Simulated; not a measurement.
CH8FN3Si, SMILES [Si](CF)(N)(N)N.

Geometry optimised at PBE0-D3(BJ)/def2-SVP. The structure was generated by enumeration, and PubChem lists no compound with its InChIKey, so it may never have been made. The values are those of a single conformer.

Two levels are set side by side: PBE/def2-SVPD and CAM-B3LYP/def2-SVPD. Energy differences of separate SCF runs at the same geometry; the states with an electron removed or added have multiplicity 2 and 2. Differences are taken from unrounded values.

```tsv
quantity	CAM-B3LYP
vertical ionisation energy (eV)	9.51
vertical singlet–triplet gap (eV)	6.42
```

What does PBE give, and how far is it from CAM-B3LYP? (An estimate is asked for; the answer gives what the named calculation found.)


| quantity | PBE | PBE minus CAM-B3LYP |
|---|---|---|
| vertical ionisation energy (eV) | 8.62 | -0.89 |
| vertical singlet–triplet gap (eV) | 5.50 | -0.92 |
